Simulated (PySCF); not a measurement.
The multiplicity was assumed; other spin states weren't computed.

B3LYP has the VWN-RPA correlation part, as in Gaussian. Excitations are Tamm–Dancoff values on a coarser integration grid. The basis has no diffuse functions, so Rydberg states are missing or too high.

Z-matrix (Å, degrees):
```
Cu
C 1 2.0210
C 2 1.3868 1 69.98
H 3 1.0973 2 120.80 1 99.25
H 2 1.0973 3 120.79 4 -161.64
H 3 1.0973 4 115.99 2 -162.42
H 2 1.0973 5 116.07 3 -162.67
N 1 2.0260 2 107.26 5 62.90
H 8 1.0239 1 111.71 2 2.15
H 8 1.0246 9 105.39 1 -124.55
H 8 1.0246 9 105.34 10 -111.28
N 1 2.0274 2 146.37 5 -117.39
H 12 1.0239 1 117.32 2 172.12
H 12 1.0246 13 105.58 1 124.49
H 12 1.0248 13 105.55 14 110.80
```
Charge +1, spin multiplicity 1.

Question: What is the computed T1 excitation (TDA), charge on the central atom (Mulliken) and charge on the central atom (meta-Löwdin) (B3LYP-D3(BJ)/def2-TZVP // r2SCAN-D4/def2-SVP run with PySCF)?

Answer: 
| Quantity | Result |
|---|---|
| T1 excitation (TDA) | 4.39 eV |
| charge on the central atom (Mulliken) | 0.22 e |
| charge on the central atom (meta-Löwdin) | 0.73 e |
